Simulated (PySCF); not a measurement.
Predicted microwave data (PBE0-D3(BJ)/def2-SVP geometry optimisation, gas phase in PySCF 2.14.0) for one isomer of C4H9FOSi:

| Property | Result |
| --- | --- |
| Rotational constants | A = 3428, B = 1731, C = 1245 MHz |
| Dipole components | \|μa\| = 0.91 D, \|μb\| = 0.71 D, \|μc\| = 1.01 D |
| Inertial defect | -33.60 u·Å² |
| κ | -0.56 |

Task: Which candidate fits, each taken in the one conformer that was computed?
A. `[CH3:1][O:2][Si@@H:3]1[CH2:4][CH2:5][C@@H:6]1[F:7]` with C1–O2–Si3–C4 148°, O2–Si3–C4–C5 -89°, Si3–C4–C5–C6 -24°, C4–C5–C6–F7 148°, O2–Si3–C6–C5 88°
B. `[CH3:1][O:2][Si@@H:3]1[CH2:4][CH2:5][C@H:6]1[F:7]` with C1–O2–Si3–C4 -106°, O2–Si3–C4–C5 -139°, Si3–C4–C5–C6 28°, C4–C5–C6–F7 -153°, O2–Si3–C6–C5 143°
C. `[F:1][CH2:2][O:3][C@@H:4]1[CH2:5][CH2:6][SiH2:7]1` with F1–C2–O3–C4 -66°, C2–O3–C4–C5 176°, O3–C4–C5–C6 -151°, C4–C5–C6–Si7 26°, C5–C6–Si7–C4 -21°, O3–C4–Si7–C6 138°
D. `[CH3:1][C@@H:2]1[CH2:3][C@H:4]([F:5])[SiH2:6][O:7]1` with C1–C2–C3–C4 -163°, C2–C3–C4–F5 158°, C3–C4–Si6–O7 -19°, C4–Si6–O7–C2 -4°
E. `[F:1][SiH:2]1[CH2:3][CH2:4][O:5][CH2:6][CH2:7]1` with F1–Si2–C3–C4 -79°, Si2–C3–C4–O5 -54°, C3–C4–O5–C6 73°, C4–O5–C6–C7 -73°
F. `[F:1][CH2:2][C@H:3]1[CH2:4][CH2:5][SiH2:6][O:7]1` with F1–C2–C3–C4 60°, C2–C3–C4–C5 161°, C3–C4–C5–Si6 -35°, C4–C5–Si6–O7 19°, C5–Si6–O7–C3 3°

Result: D. It is C[C@@H]1C[C@H](F)[SiH2]O1, an asymmetric top, point group C1. The candidates at the same level (rigid rotor, commonest isotopes):

| SMILES | A (MHz) | B (MHz) | C (MHz) | μa (D) | μb (D) | μc (D) | Δ (u·Å²) | point group | rotor |
| --- | --- | --- | --- | --- | --- | --- | --- | --- | --- |
| CO[Si@@H]1CC[C@H]1F | 3840 | 1352 | 1077 | 1.65 | 1.66 | 0.12 | -36.26 | C1 | asymmetric top |
| FC[C@H]1CC[SiH2]O1 | 4953 | 1335 | 1114 | 1.25 | 0.87 | 0.08 | -26.93 | C1 | asymmetric top |
| C[C@@H]1C[C@H](F)[SiH2]O1 | 3428 | 1731 | 1245 | 0.91 | 0.71 | 1.01 | -33.60 | C1 | asymmetric top |
| FCO[C@@H]1CC[SiH2]1 | 4139 | 1505 | 1176 | 0.41 | 0.87 | 1.18 | -28.38 | C1 | asymmetric top |
| CO[Si@@H]1CC[C@@H]1F | 2785 | 1962 | 1375 | 0.22 | 0.67 | 0.61 | -71.33 | C1 | asymmetric top |
| F[SiH]1CCOCC1 | 3215 | 1917 | 1512 | 0.25 | 0.00 | 0.69 | -86.54 | Cs | asymmetric top |

`FC[C@H]1CC[SiH2]O1` has A 44 % too high; `CO[Si@@H]1CC[C@@H]1F` has A 19 % too low; `CO[Si@@H]1CC[C@H]1F` has B 22 % too low; `FCO[C@@H]1CC[SiH2]1` has A 21 % too high; `F[SiH]1CCOCC1` has C 21 % too high. No structure here is proved a minimum.

Run times: 6 timed runs behind this (PBE0-D3(BJ)/def2-SVP geometry optimisation; inputs of 16 atoms) took 1.8 to 6.2 min of wall time each (median 3.8 min), on one thread of various Arm Neoverse and Intel Xeon processors. The hosts were shared with other jobs, which can slow a run.
